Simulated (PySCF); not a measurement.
Compound: C₄H₅F₃OS.
Structure used (PBE0-D3(BJ)/def2-TZVP), in Å, numbered top down from 1:
```xyz
14
C4H5F3OS angstrom
C     -2.1816   -0.1690    0.4138
C     -1.3163    0.9619   -0.1027
S      0.0390    0.3961   -1.1547
C      1.1726   -0.0477    0.0973
O      1.0096    0.0628    1.2794
C      2.5055   -0.6301   -0.4316
F      2.6771   -1.8586    0.0468
F      3.5202    0.1263   -0.0267
F      2.5369   -0.6929   -1.7629
H     -1.6022   -0.8422    1.0459
H     -2.6118   -0.7454   -0.4069
H     -3.0009    0.2363    1.0129
H     -1.8823    1.6513   -0.7319
H     -0.8677    1.5298    0.7134
```

The closed-shell ground state was solved at several levels (PySCF, density fitting, gas phase, non-relativistic). The structure is a single PBE0-D3(BJ)/def2-TZVP conformer in the gas phase; no vibrational or solvent corrections.

```tsv
level	basis functions	total energy (Eh)	HOMO (eV)	LUMO (eV)	gap (eV)	dipole (D)
B97-2/pcSseg-2	401	-928.4828	-7.81	-1.70	6.11	3.17
KT3/pcSseg-2	401	-938.4584	-6.92	-2.57	4.35	3.08
PBE0/pcSseg-2	401	-927.9466	-8.05	-1.64	6.41	3.19
```

(1) What might wB97X-D/pcSseg-2 (401 basis functions) give for the same quantities?

(2) Over all these levels, which gives the widest orbital gap and which the narrowest?

(3) In the pcSseg-2 basis, how does the gap go with the fixed share of exact exchange?

(4) How far do the dipole and the HOMO energy spread over the levels?

Results:

(1) Total energy -928.4673 Eh, HOMO -9.87 eV, LUMO 0.19 eV, gap 10.06 eV, dipole 3.16 D.

(2) wB97X-D/pcSseg-2 (range-separated hybrid) has the widest, 10.06 eV, and KT3/pcSseg-2 (GGA) the narrowest, 4.35 eV. From the narrowest to the widest the HOMO moves by -2.95 eV and the LUMO by +2.76 eV.

(3) KT3 (0 %) 4.35 eV; B97-2 (21 %) 6.11 eV; PBE0 (25 %) 6.41 eV. Each rise in the share widens the gap here.

(4) The dipole runs from 3.08 to 3.19 D (mean 3.15 D) and the HOMO from -9.87 to -6.92 eV.

Note: wB97X-D ran without an empirical dispersion term, which enters the total energy and its gradient alone.

Wall times with 14 atoms in the input: B97-2/pcSseg-2 NMR shielding, 27 s; PBE0/pcSseg-2 NMR shielding, 32 s; KT3/pcSseg-2 NMR shielding, 35 s; wB97X-D/pcSseg-2 NMR shielding, 37 s. They ran on 2 threads of AMD EPYC 9R45. Each time covers all that its run computed. The hosts were shared, so the times are rough.
